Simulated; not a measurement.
Input:

Input:
```yaml
crystal:
  periodic: [false, false, false]
  atoms:
    - {symbol: Te, position_ang: [0.01908105, 0.00367800, 0.38463732]}
    - {symbol: I, position_ang: [1.41345611, -2.54479339, -0.23495626]}
    - {symbol: I, position_ang: [-1.43217714, 2.54118478, -0.14242375]}
basis:
  gaussian:
    orbitals: def2-TZVPD
hamiltonian:
  xc: {name: PBE}
total_charge: -1
magnetization: {spin_polarized: true, initial_magnetization: 1}
output: {forces: true}
```

Q: What final total energy does it print?

A: -863.56993 Eh (PBE/def2-TZVPD). The basis has 177 functions.
